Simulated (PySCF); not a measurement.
Isomers of C3H12AsIn, from PBE0-D3(BJ)/def2-SVP geometry optimisation, gas phase, def2 core potentials past Kr (PySCF 2.14.0). One conformer each, no zero-point energy, no frequencies.

Question: Which is lower in electronic energy at this level?
A. In(AsMe3)H3 (`[H][In]([H])([H])<-[As](C)(C)C`): A = 3111, B = 728.5, C = 728.5 MHz, dipole 5.53 D
B. `[CH3][In]([CH3])([CH3])<-[AsH3]` (In(AsH3)Me3): A = 2105, B = 808.3, C = 807.3 MHz, dipole 2.64 D

Answer: A. That is `[H][In]([H])([H])<-[As](C)(C)C` (In(AsMe3)H3), 8.4 kcal/mol below the other.

| SMILES | mapped SMILES | E (Eh) | relative (kcal/mol) | relative (kJ/mol) | dipole (D) |
| --- | --- | --- | --- | --- | --- |
| [H][In]([H])([H])<-[As](C)(C)C | – | -2546.74429 | 0.0 | 0.0 | 5.53 |
| [CH3][In]([CH3])([CH3])<-[AsH3] | – | -2546.73097 | 8.4 | 35.0 | 2.64 |

Of two timed runs behind this (PBE0-D3(BJ)/def2-SVP geometry optimisation; inputs of 17 atoms), the shorter took 82 s of wall time and the longer 1.7 min, on one thread of Arm Neoverse V1 or Intel Xeon 6975P-C. The hosts were shared with other jobs.
